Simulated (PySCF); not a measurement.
Members of one series of related molecules.

All values: wB97X-D/def2-SVPD (PySCF) at GFN2-xTB geometries, gas phase, one conformer each. Core orbitals are frozen in the response; Δα² is half the sum of the squared differences of the principal polarisabilities.

Question: Rank by HOMO energy, highest first.
A. `FC(F)(F)c1ccncc1`
B. `[SiH3]CC1=CC=NC=C1`
C. `C/N=C\c1ccncc1`
D. `O=Cc1ccncc1`
E. `[SiH3]Sc1ccncc1`
F. `O=COC1=CC=NC=C1`

Answer: E (-8.71 eV), C (-9.09 eV), B (-9.21 eV), F (-9.56 eV), D (-9.73 eV), A (-9.85 eV).

Question: Rank by HOMO–LUMO gap, highest first.
A. `O=Cc1ccncc1`
B. `[SiH3]Cc1ccncc1`
C. `C/N=C\c1ccncc1`
D. `c1c([S@](=O)C)ccnc1`
E. `FC(F)(F)c1ccncc1`
F. `[SiH3]Oc1ccncc1`

Answer: F (10.51 eV), B (10.20 eV), E (9.94 eV), D (9.38 eV), C (9.23 eV), A (8.94 eV).

All values together:

| SMILES | formula | μ (D) | HOMO (eV) | LUMO (eV) | α (Å³) | Δα (Å³) | electrons | α per electron (Å³) |
| --- | --- | --- | --- | --- | --- | --- | --- | --- |
| C=Cc1ccncc1 | C7H7N | 2.53 | -9.06 | 0.08 | 13.19 | 9.37 | 56 | 0.236 |
| CSc1ccncc1 | C6H7NS | 2.84 | -8.40 | 0.91 | 14.28 | 8.92 | 66 | 0.216 |
| [SiH3]Cc1ccncc1 | C6H9NSi | 2.75 | -9.21 | 0.99 | 14.93 | 6.55 | 66 | 0.226 |
| O=COc1ccncc1 | C6H5NO2 | 2.35 | -9.56 | 0.42 | 11.89 | 7.53 | 64 | 0.186 |
| C[S@@](=O)c1ccncc1 | C6H7NOS | 3.24 | -9.04 | 0.34 | 14.55 | 6.60 | 74 | 0.197 |
| Fc1ccncc1 | C5H4FN | 0.64 | -9.64 | 0.92 | 9.09 | 5.06 | 50 | 0.182 |
| [SiH3]Oc1ccncc1 | C5H7NOSi | 2.68 | -9.32 | 1.19 | 13.51 | 7.08 | 66 | 0.205 |
| FC(F)(F)c1ccncc1 | C6H4F3N | 0.57 | -9.85 | 0.09 | 11.06 | 5.50 | 74 | 0.149 |
| C/N=C\c1ccncc1 | C7H8N2 | 0.48 | -9.09 | 0.15 | 13.88 | 7.20 | 64 | 0.217 |
| [SiH3]Sc1ccncc1 | C5H7NSSi | 2.46 | -8.71 | 0.75 | 16.44 | 10.03 | 74 | 0.222 |
| O=Cc1ccncc1 | C6H5NO | 1.84 | -9.73 | -0.79 | 11.40 | 7.31 | 56 | 0.204 |
| COc1ccncc1 | C6H7NO | 3.22 | -9.06 | 1.28 | 11.72 | 6.65 | 58 | 0.202 |

Conformers: `[CH2:1]=[CH:2][c:3]1[cH:4][cH:5][n:6][cH:7][cH:8]1` with C1–C2–C3–C4 0°; `[CH3:1][S:2][c:3]1[cH:4][cH:5][n:6][cH:7][cH:8]1` with C1–S2–C3–C4 179°; `[SiH3:1][CH2:2][c:3]1[cH:4][cH:5][n:6][cH:7][cH:8]1` with Si1–C2–C3–C4 89°; `[O:1]=[CH:2][O:3][c:4]1[cH:5][cH:6][n:7][cH:8][cH:9]1` with O1–C2–O3–C4 0°, C2–O3–C4–C5 174°; `[CH3:1][S@@:2](=[O:3])[c:4]1[cH:5][cH:6][n:7][cH:8][cH:9]1` with C1–S2–C4–C5 79°; `[SiH3:1][O:2][c:3]1[cH:4][cH:5][n:6][cH:7][cH:8]1` with Si1–O2–C3–C4 180°; `[CH3:1]/[N:2]=[CH:3]\[c:4]1[cH:5][cH:6][n:7][cH:8][cH:9]1` with N2–C3–C4–C5 -50°; `[SiH3:1][S:2][c:3]1[cH:4][cH:5][n:6][cH:7][cH:8]1` with Si1–S2–C3–C4 -179°; `[O:1]=[CH:2][c:3]1[cH:4][cH:5][n:6][cH:7][cH:8]1` with O1–C2–C3–C4 180°; `[CH3:1][O:2][c:3]1[cH:4][cH:5][n:6][cH:7][cH:8]1` with C1–O2–C3–C4 180°.

Question: How closely does the mean polarisability follow the number of electrons in this set?

Answer: The correlation coefficient is 0.64; α per electron runs from 0.149 to 0.236 Å³.

Timing: 12 timed runs behind this (TDDFT wB97X-D/def2-SVPD; inputs of 11 to 17 atoms) took 24 s to 1.8 min of wall time each (median 46 s), on one thread (processor not recorded).
